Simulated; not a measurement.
`F[Si]([SiH3])([SiH3])Cl` + H₂ → `F[SiH]([SiH3])[SiH3]` + HCl at 600 K and 1 bar (hydrogenolysis of the Si–Cl bond).

Isolated molecules relaxed with PBE0-D4/def2-TZVP; ΔE leaves out vibrations. CCSD(T)/CBS is the MP2 limit (def2-TZVPP, def2-QZVPP) plus CCSD(T) − MP2 in def2-TZVPP, frozen cores. This one scheme is used for every species.

```tsv
species	CCSD(T)/CBS energy (Eh)	H − E (kJ/mol)	S (J/(mol·K))
`F[Si]([SiH3])([SiH3])Cl`	-1430.51902	222.6	524.2
H₂	-1.17544	43.9	150.8
`F[SiH]([SiH3])[SiH3]`	-971.28016	232.3	483.6
HCl	-460.38127	35.4	207.2
```

H − E and S are ideal-gas, rigid-rotor, harmonic terms from PBE0-D4/def2-TZVP. The MP2-based limit puts H₂ 0.8 mEh under its directly extrapolated value; such offsets cancel only in part. 1 Eh = 2625.50 kJ/mol, R = 8.31446 J/(mol·K).

Task: By hand: ΔE, ΔH, ΔS and ΔG.

Result: ΔE = (-971.28016) + (-460.38127) − (-1430.51902) − (-1.17544) = 0.03303 Eh = 86.7 kJ/mol. Δ(H − E) = 232.3 + 35.4 − 222.6 − 43.9 = 1.2, so ΔH = 87.9 kJ/mol. ΔS = 483.6 + 207.2 − 524.2 − 150.8 = 15.8 J/(mol·K). ΔG = 87.9 − 600 × (15.8)/1000 = 78.4 kJ/mol.

Task: By hand: the equilibrium constant, and the temperature at which ΔG would vanish if ΔH and ΔS stayed fixed.

Result: log₁₀ K = −ΔG/(RT ln 10) = -6.8. ΔG = 0 at ΔH/ΔS = 5563 K, far beyond where these terms or the molecules hold.

ΔH outweighs TΔS. A doubt of 5 kJ/mol in ΔE shifts log₁₀ K by 0.4 here. These are equilibria of isolated gas molecules and say nothing of rates. Largest T1 diagnostic: 0.013 (customary marks: 0.02 for closed shells, 0.045 for open ones).

Wall times of runs on species here (2 to 11 atoms): CCSD(T)/def2-QZVPP single point (2 runs), 0.15 to 0.95 s each on 2 threads; PBE0-D4/def2-TZVP relaxation (4 runs), 0.15 to 13 s each on 2 to 4 threads; MP2/def2-QZVPP single point (2 runs), 10 to 16 s each on 4 threads; PBE0-D4/def2-TZVP vibrational analysis (4 runs), 0.15 s to 1.8 min each on 2 to 4 threads. They ran on AMD EPYC 9R45 or Arm Neoverse V2 (where recorded). Some hosts were shared with other jobs. The program was a development build.
